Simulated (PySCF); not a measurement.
# $^{31}$P chemical shifts

Theory: GFN2-xTB structure, shieldings: GIAO PBE0/pcSseg-1, in PySCF 2.14 (relativity neglected, single conformer, equivalent nuclei averaged, no solvent).

Shieldings were converted by a linear fit to measured shifts: $^{31}$P (scatter 18.1 ppm rms vs H3PO4, solution or neat liquid). A few per cent of atoms miss by over 2 rms, more outside the fitted compound classes.

Task: Give the $^{31}$P shifts of `Clc1cpccp1`, `O=C1CCP(=O)(P)CC1`, `CCC[Si@](N)(P)N[SiH3]`, `CCN([SiH3])[Si@](C)(N)P`.

Result: 
```
                                                       compound                                               environment  δ (ppm)
                      [Cl:1][c:2]1[cH:3][p:4][cH:5][cH:6][p:7]1        P4: phosphorus bonded to 2 C, in a 6-membered ring    225.2
                      [Cl:1][c:2]1[cH:3][p:4][cH:5][cH:6][p:7]1        P7: phosphorus bonded to 2 C, in a 6-membered ring    210.6
[O:1]=[C:2]1[CH2:3][CH2:4][P:5](=[O:6])([PH2:7])[CH2:8][CH2:9]1  P5: phosphorus bonded to 2 C, O, P, in a 6-membered ring     17.7
[O:1]=[C:2]1[CH2:3][CH2:4][P:5](=[O:6])([PH2:7])[CH2:8][CH2:9]1                           P7: phosphorus bonded to P, 2 H   -172.9
                                          CCC[Si@](N)(P)N[SiH3]                              phosphorus bonded to Si, 2 H   -226.8
                                        CCN([SiH3])[Si@](C)(N)P                              phosphorus bonded to Si, 2 H   -233.4
```

Task: Match the shifts 224.7, 136.4, 99.2, -135.8, -227.8 ppm to `Cn1cpcc1C(F)(F)F`, `CN[Si@@]([SiH3])(P)N(C)C`, `Cc1ccc(P[SiH3])cc1`, `Clc1pcccp1`, `CC(C)n1cpc(C#N)n1`.

Result: 224.7: Clc1pcccp1 (phosphorus bonded to 2 C, in a 6-membered ring); 136.4: CC(C)n1cpc(C#N)n1 (phosphorus bonded to 2 C, in a 5-membered ring); 99.2: Cn1cpcc1C(F)(F)F (phosphorus bonded to 2 C, in a 5-membered ring); -135.8: Cc1ccc(P[SiH3])cc1 (phosphorus bonded to C, Si, H); -227.8: CN[Si@@]([SiH3])(P)N(C)C (phosphorus bonded to Si, 2 H).

Cost: 9 timed runs behind this (PBE0/pcSseg-1 NMR shielding; inputs of 10 to 23 atoms) needed 22 s to 1.9 min of wall time each (median 59 s), on one thread of various Arm Neoverse and Intel Xeon processors (where recorded). Some hosts were shared with other jobs, which can slow a run.
